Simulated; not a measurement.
Hs+, configuration [Hg] 5f14 6p5 6d5 7s2 7p1 (not the ground configuration).

Calculated with a radial shooting solver on a logarithmic mesh with Libxc functionals: scalar-relativistic Kohn-Sham, LDA (Slater exchange, Perdew-Wang correlation), spin-polarised, spherical densities, finite nucleus; open shells are filled with parallel spins first (spin-orbit coupling, left out, can overturn this in heavy ions); Fermi nuclear charge, rms radius 5.97 fm (estimated from 0.836 A^(1/3) + 0.57 fm).

Energy parts (hartree):
total: -42503.0241
kinetic: 54562.8859
electron-nucleus: -111721.3207
Hartree: 15271.4785
exchange-correlation: -616.0678

Orbitals (lengths in bohr, moments of r in powers of bohr; r(90%) holds 90 % of the orbital's charge):
| orbital | occ. | eigenvalue (hartree) | <r> | <1/r> | r(90%) |
|---|---|---|---|---|---|
| 1s up | 1 | -6395.013 | 0.01052 | 170.4 | 0.0199 |
| 1s down | 1 | -6395.009 | 0.01052 | 170.4 | 0.0199 |
| 2s up | 1 | -1279.221 | 0.04411 | 40.27 | 0.0696 |
| 2s down | 1 | -1279.213 | 0.04411 | 40.27 | 0.0696 |
| 2p up | 3 | -986.3421 | 0.04359 | 29.84 | 0.0717 |
| 2p down | 3 | -986.3343 | 0.04359 | 29.84 | 0.0717 |
| 3s up | 1 | -339.5502 | 0.1147 | 14.49 | 0.169 |
| 3s down | 1 | -339.5457 | 0.1147 | 14.49 | 0.169 |
| 3p up | 3 | -260.9532 | 0.1232 | 11.65 | 0.185 |
| 3p down | 3 | -260.9486 | 0.1232 | 11.65 | 0.185 |
| 3d up | 5 | -209.3220 | 0.1133 | 10.55 | 0.175 |
| 3d down | 5 | -209.3160 | 0.1133 | 10.55 | 0.175 |
| 4s up | 1 | -95.15555 | 0.2451 | 6.350 | 0.350 |
| 4s down | 1 | -95.14800 | 0.2451 | 6.350 | 0.350 |
| 4p up | 3 | -69.67475 | 0.2722 | 5.265 | 0.392 |
| 4p down | 3 | -69.66717 | 0.2721 | 5.265 | 0.392 |
| 4d up | 5 | -50.02072 | 0.2809 | 4.725 | 0.413 |
| 4d down | 5 | -50.01232 | 0.2809 | 4.725 | 0.413 |
| 4f up | 7 | -31.19629 | 0.2680 | 4.376 | 0.408 |
| 4f down | 7 | -31.18835 | 0.2679 | 4.376 | 0.408 |
| 5s up | 1 | -24.06221 | 0.4871 | 2.995 | 0.685 |
| 5s down | 1 | -24.04649 | 0.4871 | 2.995 | 0.685 |
| 5p up | 3 | -15.65209 | 0.5600 | 2.481 | 0.793 |
| 5p down | 3 | -15.63659 | 0.5599 | 2.481 | 0.793 |
| 5d up | 5 | -8.62995 | 0.6370 | 2.105 | 0.920 |
| 5d down | 5 | -8.61102 | 0.6362 | 2.107 | 0.918 |
| 6s up | 1 | -4.47915 | 1.023 | 1.322 | 1.44 |
| 6s down | 1 | -4.40422 | 1.016 | 1.332 | 1.43 |
| 6p up | 3 | -2.34762 | 1.277 | 1.022 | 1.82 |
| 6p down | 2 | -2.23500 | 1.269 | 1.032 | 1.81 |
| 5f up | 7 | -2.19837 | 0.8005 | 1.629 | 1.22 |
| 5f down | 7 | -2.15956 | 0.7935 | 1.641 | 1.21 |
| 6d up | 5 | -0.71403 | 1.835 | 0.6968 | 2.74 |
| 7s up | 1 | -0.70878 | 2.465 | 0.5158 | 3.53 |
| 7s down | 1 | -0.61374 | 2.552 | 0.4957 | 3.69 |
| 6d down | 0 | -0.58921 | 1.878 | 0.6859 | 2.84 |
| 7p up | 1 | -0.34126 | 3.452 | 0.3615 | 5.01 |
| 7p down | 0 | -0.28776 | 3.679 | 0.3366 | 5.38 |
| 7d up | 0 | -0.10699 | 6.161 | 0.2020 | 9.13 |
| 7d down | 0 | -0.09186 | 6.859 | 0.1809 | 10.2 |
| 6f up | 0 | -0.04213 | 10.12 | 0.1248 | 16.4 |
| 6f down | 0 | -0.03796 | 12.34 | 0.09842 | 19.3 |

The highest occupied level is 7p up at -9.286 eV. The configuration is held as typed, so some empty levels lie below it. The electron density at the nucleus is 2.807e+07 e/bohr^3 (large components only). The spin density at the nucleus is -39.4 e/bohr^3 (1s -9.1, 2s -5.8, 3s 4.7, 4s 3.5, 5s 0.4, 6s -175.5, 7s 142.5).

The run behind this took 0.39 s of wall time on one thread (processor not recorded).
